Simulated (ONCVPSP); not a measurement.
# Transferability test, ONCV potential for einsteinium (Es)

- Element: Es
- Generator: ONCVPSP 4.0.1
- Type: optimised norm-conserving Vanderbilt (ONCV)
- Functional: PBE
- Relativity: scalar-relativistic
- Frozen core: [Xe] 4f14 5d10
- Valence charge: 21
- Reference configuration: 5f11 6s2 6p6 7s2
- Partial waves: 6s+7s: rc 2.05 bohr, ncon 4, nbas 7, qcut 5.9 1/bohr, 2 projectors; 6p: rc 1.50 bohr, ncon 4, nbas 8, qcut 6.3 1/bohr, 1 projector; d scattering state at 0.22 Ha: rc 1.85 bohr, ncon 3, nbas 7, qcut 5.7 1/bohr, 1 projector; 5f: rc 1.60 bohr, ncon 5, nbas 9, qcut 11 1/bohr, 2 projectors, debl 3 Ha
- Local potential: polynomial inside 1.05 bohr (lpopt 1, dvloc0 4 Ha)
- Core correction: Teter function, fcfact 4.75, rcfact 1.65

In the d channel the program set the typed energies aside and used 0.050 Ha.

Energies are relative to the spin-unpolarised reference configuration 5f11 6s2 6p6 7s2; without spin polarisation the order of configurations can differ from experiment. Not all tests gave a result: 1 of 4 tests not solved or not reliable.

| valence configuration | charge | ΔE all-electron (eV) | error AE − PS (meV) |
| --- | --- | --- | --- |
| 5f11 6s2 6p6 7s1 | +1 | 6.664 | -5.4 |
| 5f11 6s2 6p6 7s0 | +2 | 19.143 | -18 |
| 5f10 6s2 6p6 7s0 | +3 | 45.491 | +96 |

Note: ghosts flagged at negative energy: s at -51.8 eV, p at -8.5 eV; no localised positive-energy state flagged. A true bound ghost makes a file unfit for plane-wave use.

The ONCVPSP run behind this took 4.3 s on one thread (processor not recorded).
